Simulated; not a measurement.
The gradient vanishes at this geometry of Cl3Cu3.

```xyz
6

Cu     0.0000     0.0000    -5.3471
Cl     0.0000     0.0000    -3.2342
Cu     0.0000     0.0000    -1.0571
Cl     0.0000     0.0000     1.0585
Cu     0.0000     0.0000     3.2411
Cl     0.0000     0.0000     5.3387
```
Charge 0, spin multiplicity 1.

Task: Is this stationary point a minimum or a saddle point for PBE0-D3(BJ)/def2-TZVP, restricted? Give the evidence from the Hessian.

Result: Saddle of order 4, 74i, 74i, 58i, 58i cm⁻¹. Harmonic wavenumbers (cm⁻¹): 74i, 74i, 58i, 58i, 36, 36 (the lowest ones). The lowest imaginary mode moves mainly Cl2. Stepping along it and relaxing lowers the energy by 72.0 kcal/mol: the atoms rearrange to a network that is planar, 9 bonds (3 Cl with 2 neighbours, 3 Cu with 4 neighbours), and the point group is then D3h (minimum). The finite-difference Hessian keeps the D3 coordination weights fixed.
